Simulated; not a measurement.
Consider the ligand exchange at the Si–N bond: `C=N[SiH2]NC` + H₂Te → `C=N[SiH2][TeH]` + CH₃NH₂.

Calculated with an electronic-structure code (gas phase, PBE0-D4/def2-TZVP geometries, no zero-point term in ΔE). CCSD(T)/CBS is the MP2 limit (def2-TZVPP, def2-QZVPP) plus CCSD(T) − MP2 in def2-TZVPP, frozen cores. Elements past krypton have def2 core potentials. For Te outer-core shells are correlated without core-valence functions, which leaves a few kJ/mol of doubt a bond. Each species was taken in one conformer, which may not be the lowest.

| species | CCSD/def2-TZVPP energy (Eh) |
| --- | --- |
| `C=N[SiH2]NC` | -479.24661 |
| H₂Te | -268.62036 |
| `C=N[SiH2][TeH]` | -652.18315 |
| CH₃NH₂ | -95.68504 |

Task: Work out ΔE.

Result: ΔE = (-652.18315) + (-95.68504) − (-479.24661) − (-268.62036) = -0.00122 Eh = -0.8 kcal/mol. CCSD(T)/CBS gives -3.2 kcal/mol.

Largest T1 diagnostic among the species: 0.013.

In def2-TZVPP, CCSD(T) changes the Hartree–Fock value by −1.8 kcal/mol (the triples alone add −0.6 kcal/mol) and MP2 changes it by −3.2 kcal/mol. From PBE to PBE0 (25 % exact exchange), in def2-TZVPP and without D4, ΔE moves by +0.7 kcal/mol.

Wall times of runs on species here (3 to 13 atoms): PBE0-D4/def2-TZVPP single point (4 runs), 0.25 to 4.4 s each; CCSD(T)/def2-TZVPP single point (4 runs), 0.75 s to 3.1 min each. They ran on 2 to 4 threads of Arm Neoverse V2 or Intel Xeon Platinum 8259CL (where recorded). Some hosts were shared with other jobs. The program was a development build.
